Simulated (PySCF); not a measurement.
Input of a run (PBE0-D3(BJ)/def2-SVP geometry optimisation, gas phase (PySCF 2.14.0)), started from GFN2-xTB:
```
{"job": {"xc": "PBE0", "basis": "def2-SVP", "d3": "d3bj", "grid": 1, "shake": 0.01, "kind": "geom"}, "charge": 0, "multiplicity": 1}
Si     2.079210    -0.259520     0.017680
C      0.168220    -0.022220    -0.003930
C     -0.503310     1.219920    -0.013190
N     -1.763590     1.314200    -0.013670
N     -2.514090     0.212900    -0.027590
C     -1.890580    -0.934560    -0.021210
N     -0.561320    -1.118400    -0.009730
H      2.363770    -1.655090     0.013640
H      2.546050     0.449960     1.234570
H      2.562960     0.437970    -1.173270
H      0.051810     2.152960     0.008270
H     -2.499450    -1.826380    -0.020590
```

Output (energies in Eh, forces in Eh/bohr):
```
step   0  E = -570.26739872  max force = 0.067575
step   1  E = -570.27409969  max force = 0.016414
step   2  E = -570.27447634  max force = 0.008966
step   3  E = -570.27453179  max force = 0.004872
step   4  E = -570.27460584  max force = 0.002584
step   5  E = -570.27461801  max force = 0.001026
step   6  E = -570.27462201  max force = 0.000385
optimisation converged
```

Problem. Summarise the run.

Solution. The energy falls by 19.0 kJ/mol over 7 energy and gradient evaluations, the largest force component goes from 0.0676 to 3.8e-04 Eh/bohr, and the atoms move by 0.037 Å rms after alignment. Among the bonds, C3–N4 and Si1–H8 change most and about equally (+0.062 to +0.063 Å). Bonds longer at the end by more than 0.005 Å: 8 of 12; shorter: 4. Among the angles that change most is C2–Si1–H10, from 105.1° to 108.8°. The energy never rose by more than 1e-6 Eh on the way. The first step brought 93 % of the lowering.

Problem. What are the final bond lengths?

Solution. Si1–C2 1.904 Å, C2–C3 1.406 Å, C3–N4 1.326 Å, N4–N5 1.316 Å, N5–C6 1.329 Å, C6–N7 1.332 Å, C2–N7 1.334 Å, Si1–H8 1.487 Å, Si1–H9 1.494 Å, Si1–H10 1.494 Å, C3–H11 1.095 Å, C6–H12 1.096 Å. Numbering counts from 1 in the input's order; the species is `[SiH3]c1cnncn1`.

The run used 127 basis functions and 50 SCF cycles in all. The run took 41 s of wall time on one thread of an Arm Neoverse V2, shared host with 96 logical CPUs at a one-minute load of 35, and the process peaked at 0.54 GiB of memory.

Not checked by PBE0-D3(BJ)/def2-SVP frequencies.
